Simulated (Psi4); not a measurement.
The Psi4 input:
```
memory 2 GB

molecule mol {
1 2
Cl   -0.000000   -0.000000   -0.073934
H     0.000000    0.000000    1.656115
}

set {
  basis def2-svp
  reference uhf
}

energy('scf')
print_variables()
```

### Question
What is the computed number of basis functions (HF/def2-SVP run with Psi4)?

### Answer
23

### Question
What <S^2> does HF/def2-SVP give?

### Answer
0.778

### Question
What nuclear repulsion energy does HF/def2-SVP give?

### Answer
5.1999 Eh

### Question
Estimate the total energy that HF/def2-SVP returns for this input.

### Answer
-459.468985 Ha

These values belong to the state on which the SCF converged, which isn't shown to be the lowest.
